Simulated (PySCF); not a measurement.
Molecule: SMILES C[S@@](=O)c1cnc[se]1, C4H5NOSSe.

Bonds (- single, = double, # triple, : aromatic): C1-S2, S2=O3, S2-C4, C4:C5, C5:N6, N6:C7, C7:Se8, Se8:C4. C1 carries H9, H10, H11; C5 carries H12; C7 carries H13. Stereochemistry as in C[S@@](=O)c1cnc[se]1.

Frames of a GFN2-xTB Langevin trajectory at 200 K; GIAO PBE0/pcSseg-1 shieldings in PySCF 2.14.0 with density-fitted response routines, gas phase, non-relativistic; equivalent atoms averaged within each frame.

δ = σ(ref) − σ, references computed at the same level: $^{13}$C (σ = 186.93 ppm), $^{1}$H (σ = 31.72 ppm) against TMS; $^{33}$S (σ = 503.73 ppm) vs CS2; H2O for $^{17}$O (σ = 336.08 ppm); $^{15}$N (σ = 267.73 ppm) against NH3; Me2Se for $^{77}$Se (σ = 1758.31 ppm). The references are static minima.

Task: How do the shifts (ppm) fluctuate along the trajectory?

Result: 
| time (fs) | C4 | C7 | C5 | C1 | S2 | O3 | N6 | Se8 | H13 | H12 |
| --- | --- | --- | --- | --- | --- | --- | --- | --- | --- | --- |
| 250 | 188.9 | 179.4 | 135.7 | 47.3 | 302 | 57.3 | 401.7 | 838 | 10.05 | 7.58 |
| 425 | 194.3 | 173.9 | 133.9 | 54.6 | 318 | 60.3 | 395.7 | 788 | 9.38 | 7.96 |
| 625 | 195.6 | 170.3 | 142.0 | 59.8 | 364 | 97.7 | 356.8 | 774 | 9.26 | 7.77 |
| 800 | 202.1 | 170.8 | 140.3 | 55.5 | 328 | 123.3 | 377.1 | 701 | 9.15 | 7.73 |
| 1000 | 204.4 | 168.3 | 147.2 | 57.2 | 347 | 77.1 | 393.1 | 798 | 8.78 | 8.57 |
| mean of frames | 197.1 | 172.5 | 139.8 | 54.9 | 332 | 83.1 | 384.9 | 780 | 9.32 | 7.92 |
| standard deviation | 6.2 | 4.3 | 5.3 | 4.7 | 24 | 27.6 | 18.2 | 50 | 0.46 | 0.39 |

5 frames give an uncertainty of the mean of about the standard deviation over 2.2 at best, since frames this close in time may not be independent; classical motion lacks zero-point vibration, and the reference would need the same averaging.

Cost: 5 timed runs behind this (PBE0/pcSseg-1 NMR shielding; inputs of 13 atoms) took 33 to 34 s of wall time each (median 34 s), on one thread of Arm Neoverse V1. The hosts were shared with other jobs, which can slow a run.
